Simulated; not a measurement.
The same redistribution along the group F, Cl, Br.

Isolated molecules relaxed with PBE0-D4/def2-TZVP; ΔE leaves out vibrations. CCSD(T)/CBS is the MP2 limit (def2-TZVPP, def2-QZVPP) plus CCSD(T) − MP2 in def2-TZVPP, frozen cores. DFT in def2-TZVPP. B3LYP here is the variant with VWN-RPA as its local correlation; programs differ in this. For Br, Li, Mg outer-core shells are correlated without core-valence functions, which leaves a few kJ/mol of doubt a bond. Scalar relativity is left out up to krypton. Each species was taken in one conformer, which may not be the lowest.

```tsv
reaction	CCSD(T)/CBS(def2) (kJ/mol)
`C[O][Mg][F]` + `[Li][F]` → `[F][Mg][F]` + `[Li][O]C`	11
`C[O][Mg][Cl]` + `[Li][Cl]` → `[Cl][Mg][Cl]` + `[Li][O]C`	30
`C[O][Mg][Br]` + `[Li][Br]` → `[Br][Mg][Br]` + `[Li][O]C`	?
```

Fill in the missing values. (An estimate is asked.)

The program gave: `C[O][Mg][Br]` + `[Li][Br]` → `[Br][Mg][Br]` + `[Li][O]C`: +34.9 kJ/mol.

Largest T1 diagnostic: 0.013, for `[Li][F]`.

Wall times of runs on species here: PBE0-D4/def2-TZVP vibrational analysis (10 runs), 3.4 s to 2.1 min each. They ran on 2 to 4 threads of various AMD EPYC, Arm Neoverse and Intel Xeon processors (where recorded). Some shared hosts; development build.
